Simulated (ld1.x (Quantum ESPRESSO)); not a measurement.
**Configuration tests for plutonium (Pu) (TM)**

ld1.x (Quantum ESPRESSO) 7.5 input, shortened:

```
&input
   title='Pu', zed=94., rel=1, dft='BP', iswitch=3,
   config='[Rn] 5f6 6d0 7s2 7p0'
 /
 &inputp
   pseudotype=2, tm=.true., lloc=-1, rcloc=1.65,
   nlcc=.true., new_core_ps=.true., rcore=1.25
 /
4
7S  1  0   2.00   0.00  2.65  2.65  0.0
7P  2  1   0.00   0.00  2.15  2.15  0.0
6D  3  2   0.00   0.00  4.20  4.20  0.0
5F  4  3   6.00   0.00  1.55  1.55  0.0
 &test
   configts(1)='5f6 6d0 7s2 7p0'
 /
```

Energies are relative to the spin-unpolarised reference configuration 5f6 6d0 7s2 7p0; without spin polarisation the order of configurations can differ from experiment. Not all tests gave a result: 1 of 7 tests not solved or not reliable. Left out of the table: 5f6 6d0 7s0 7p1 (solver errors, printed error -1.9 eV).

```json
{"valence configuration": "5f6 6d0 7s0 7p0", "charge": "+2", "ΔE all-electron (eV)": "18.304", "error AE − PS (meV)": "-95"}
{"valence configuration": "5f5 6d0 7s0 7p0", "charge": "+3", "ΔE all-electron (eV)": "40.046", "error AE − PS (meV)": "-938"}
{"valence configuration": "5f4 6d0 7s0 7p0", "charge": "+4", "ΔE all-electron (eV)": "75.784", "error AE − PS (meV)": "-3733"}
{"valence configuration": "5f5 6d0 7s2 7p0", "charge": "+1", "ΔE all-electron (eV)": "7.275", "error AE − PS (meV)": "-695"}
```

(1) What are ΔE and the potential's error for 5f6 6d1 7s1 7p0?

(2) What are ΔE and the potential's error for 5f6 6d0 7s1 7p0?

Levels in the configuration 5f5 6d0 7s2 7p0:

| level | all-electron (eV) | pseudo (eV) |
| --- | --- | --- |
| 5f | -12.853 | -14.458 |
| 7s | -10.414 | -10.499 |

Note: ghost states, extra bound levels that the all-electron valence spectrum of the same l lacks: s at -125.1 eV, p at -102.3 eV, p at -11.0 eV, s at -7.0 eV. A true bound ghost makes a file unfit for plane-wave use. The 7p radius (2.15 bohr) lies inside the outermost node of the all-electron wave (2.18 bohr), which a nodeless pseudo-wave cannot match soundly.

Answers

(1) ΔE = 2.586 eV all-electron; the error (AE − PS) is -6.6 meV.

(2) ΔE = 6.514 eV all-electron; the error (AE − PS) is -25 meV.

These tests converged, but a pseudo level misses the all-electron one widely, so the file describes the atom poorly there or has found another state: 5f4 6d0 7s0 7p0: 5f by 4.0 eV.

Timing: the run behind this took 2.5 s of wall time on one thread (processor not recorded).
